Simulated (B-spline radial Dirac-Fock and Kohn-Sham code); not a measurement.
Photoabsorption cross section of Ra⁺ by shell

System: Ra⁺, [Rn] 6d1 (an excited configuration).

Level of theory: Dirac-Hartree-Slater photoionisation with all multipoles and Dirac-Fock thresholds; a radial finite-basis atomic code.

Computed thresholds (eV): K 103921.5, L1 19251.1, L2 18496.4, L3 15457.0, M1 4841.9, M2 4502.5, M3 3804.2, M4 3262.9, M5 3120.2, N1 1227.8, N2 1076.8, N3 897.5, N4 653.9, N5 620.6, N6 299.5, N7 291.6, O1 269.8, O2 211.6, O3 172.6, O4 84.94, O5 79.35, P1 46.79, P2 29.56, P3 23.59, P4 7.84, P5 7.73.

```tsv
photon energy (eV)	total (b)	K (%)	L (%)	M (%)	N (%)	O (%)	P (%)
40.3	5.038e+06	–	–	–	–	–	100.0
337	1.260e+06	–	–	–	57.5	38.0	4.5
487	4.699e+06	–	–	–	91.0	8.2	0.8
600	4.038e+06	–	–	–	91.1	8.2	0.7
800	3.164e+06	–	–	–	91.6	7.8	0.6
1950	644700	–	–	–	88.7	10.5	0.8
2020	597800	–	–	–	88.5	10.7	0.8
2090	555400	–	–	–	88.4	10.8	0.8
2660	326100	–	–	–	87.2	11.9	0.9
5414.7	269000	–	–	77.0	19.4	3.3	0.3
6000	209100	–	–	76.9	19.4	3.4	0.3
17479.3	32770	–	58.4	31.6	8.1	1.7	0.2
22162.9	28720	–	74.6	19.3	4.9	1.1	0.1
25600	19830	–	74.9	19.0	4.9	1.1	0.1
40000	6148	–	75.4	18.5	4.8	1.1	0.2
100000	517.2	–	75.8	18.2	4.8	1.1	0.2
```
